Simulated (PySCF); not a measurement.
**Electron correlation in Sg⁸⁸⁺ (seaborgium, charge +88)**

Starting occupation: [Ar]. Computed with PySCF 2.14 in an even-tempered Gaussian basis (16 s from 14 bohr⁻², ratio 2.6; 15 p from 18 bohr⁻², ratio 2.6; 5 d from 19 bohr⁻², ratio 2.8; 3 f from 270 bohr⁻², ratio 2.8), with X2C-1e with screened-nucleus spin-orbit coupling, Gaussian nucleus. Frozen: [Ne]; 8 electrons correlated; the 56 highest virtual spinors left out.

MP2 pair energies summed by pair of shells (mhartree):

```json
{"pair": "3p3/2-3p3/2", "energy": "-212.81", "share (%)": "46.5"}
{"pair": "3p1/2-3p3/2", "energy": "-142.83", "share (%)": "31.2"}
{"pair": "3p1/2-3p1/2", "energy": "-35.86", "share (%)": "7.8"}
{"pair": "3p3/2-3s1/2", "energy": "-30.90", "share (%)": "6.8"}
{"pair": "3p1/2-3s1/2", "energy": "-19.71", "share (%)": "4.3"}
{"pair": "3s1/2-3s1/2", "energy": "-15.11", "share (%)": "3.3"}
```

Total MP2 correlation energy: -457.22 mhartree.

The virtual space was cut to 54 spinors, which keep -439.31 of the -457.22 mhartree of MP2 correlation.

```csv
level,correlation energy (mhartree)
CCSD,-466.88
(T),-0.55
CCSD(T),-467.43
```

Diagnostics: T1 = 6.3e-05, largest double amplitude 0.022.

Cost of the coupled-cluster step: of the order of 18 core-seconds, for 8 occupied and 54 virtual spinors.

Iterations:

```
Init t2, MP2 energy = -0.439306350956552
CCSD nocc = 8, nmo = 62
Init t2, MP2 energy = -0.439306350956552
Init E_corr(GCCSD) = -0.439306350956552
cycle = 1  E_corr(GCCSD) = -0.463091703067095  dE = -0.0237853521  norm(t1,t2) = 0.00693574
cycle = 2  E_corr(GCCSD) = -0.466110961150625  dE = -0.00301925808  norm(t1,t2) = 0.0016726
cycle = 3  E_corr(GCCSD) = -0.466913000279167  dE = -0.000802039129  norm(t1,t2) = 0.00051228
cycle = 4  E_corr(GCCSD) = -0.466875848794381  dE = 3.71514848e-05  norm(t1,t2) = 3.81509e-05
cycle = 5  E_corr(GCCSD) = -0.46687753495217  dE = -1.68615779e-06  norm(t1,t2) = 3.49275e-06
cycle = 6  E_corr(GCCSD) = -0.46687742854414  dE = 1.0640803e-07  norm(t1,t2) = 1.5708e-07
cycle = 7  E_corr(GCCSD) = -0.466877429711447  dE = -1.16730675e-09  norm(t1,t2) = 6.59116e-09
GCCSD converged
E(GCCSD) = -30126.53412038911  E_corr = -0.4668774297114469
```

The coupled-cluster values are those of the cut space; adding the MP2 remainder, -17.91 mhartree, estimates the full space.

At this charge the one-electron X2C treatment keeps the bare 1/r₁₂, with no two-electron picture change or Breit term. The effect here is smaller than on the frozen 1s shell.
